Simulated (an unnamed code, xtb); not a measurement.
Redistribution: C2H5Br + CH3Cl → C2H5Cl + CH3Br

Species: C2H5Br (bromoethane) `CCBr`, singlet; CH3Cl (chloromethane) `CCl`, singlet; C2H5Cl (chloroethane) `CCCl`, singlet; CH3Br `CBr`, singlet. The partners trade Br for Cl; both sit on C, so the bond types are kept.

Shapes, held fixed at every level: PBE0-D4/def2-TZVP. Programs: unnamed code, xtb 6.7.1. The zero-point and thermal change to 298 K, harmonic and unscaled (PBE0-D4/def2-TZVP), is -0.2 kJ/mol.

**The experiment to reproduce.** Tabulated heats of formation (Active Thermochemical Tables): C2H5Br -63.1; CH3Cl -82.6; C2H5Cl -111.2; CH3Br -36.4 kJ/mol, which give ΔH(298 K) = -1.9 kJ/mol.

```
                level                    kind  ΔH (kJ/mol)  computed − measured core time (all species)
             GFN0-xTB          semi-empirical         -1.1                 +0.8                       –
     SPW92/def2-TZVPP                     LDA         -1.7                 +0.1                   7.6 s
    PBE-D4/def2-TZVPP                     GGA         -1.6                 +0.3                    14 s
r2SCAN0-D4/def2-TZVPP           global hybrid         -1.9                  0.0                    26 s
   wB97X-V/def2-TZVPP  range-separated hybrid         -2.2                 -0.3                    40 s
    B2PLYP/def2-TZVPP           double hybrid         -1.9                  0.0                    25 s
         MP2/def2-SVP     perturbation theory         -2.6                 -0.7                       –
     CCSD(T)/def2-SVP   coupled cluster or CI         -3.0                 -1.2                   9.5 s
   CCSD(T)/def2-TZVPP   coupled cluster or CI         -1.6                 +0.3                    92 s
```

All levels lie within 4 kJ/mol, near the uncertainty of the heats themselves, so they can't be ranked here. Relativity is left out for Br. Outer-core shells of Br are correlated, in sets that cover them unevenly. Core time is wall time times threads, on shared x86 and Arm servers, and rough.

Timing: 47 timed runs behind this, on 1 to 2 threads of various AMD EPYC, Arm Neoverse and Intel Xeon processors (where recorded). Of these: PBE-D4/def2-TZVPP single point in the unnamed code (4 runs, 5 to 8 atoms), 1.4 to 2.7 s each on 2 threads; wB97X-V/def2-TZVPP single point in the unnamed code (4 runs, 5 to 8 atoms), 3.8 to 8.5 s each on 2 threads; PBE0-D4/def2-TZVP vibrational analysis in the unnamed code (4 runs, 5 to 8 atoms), 16 to 66 s each on 2 threads. This isn't a like-for-like benchmark. Some hosts were shared with other jobs. The unnamed code was a development build.
